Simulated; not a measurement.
Input (B3LYP/def2-TZVPD):

Input:
```yaml
crystal:
  periodic: [false, false, false]
  atoms:
    - {symbol: Tl, position_ang: [-0.00000000, -0.00000000, -0.43926089]}
    - {symbol: Cl, position_ang: [0.00000000, 0.00000000, 2.09294892]}
basis:
  gaussian:
    orbitals: def2-TZVPD
hamiltonian:
  xc: {name: B3LYP}
magnetization: {spin_polarized: true, initial_magnetization: 2}
```

End of the output:

```
integrals: 0.03 GiB planned
787 factors; their error is unknown
mean field: 0.40 GiB planned
mean field evaluation 1: about -17217.1982 eV, gradient 9.2e0 eV
mean field evaluation 2: about -17216.4230 eV, gradient 1.6e1 eV
mean field evaluation 4: about -17217.6980 eV, gradient 5.7e-1 eV
mean field evaluation 8: about -17217.7626 eV, gradient 1.9e-2 eV
mean field evaluation 16: about -17217.7098 eV, gradient 2.7e0 eV
mean field evaluation 32: about -17217.6369 eV, gradient 1.7e0 eV
mean field -17217.76258050 eV, -632.7411042147 hartree, gradient 3.5e-5 eV, S^2 2.006221; 4 other end points of the search recorded, 0 dependent functions left out
reference -17217.76279304 eV, -632.7411120253 hartree; 20, 18 occupied and 82, 84 virtual orbitals, 787 factors
Total energy: -17217.76279304 eV, -632.7411120253 hartree
```
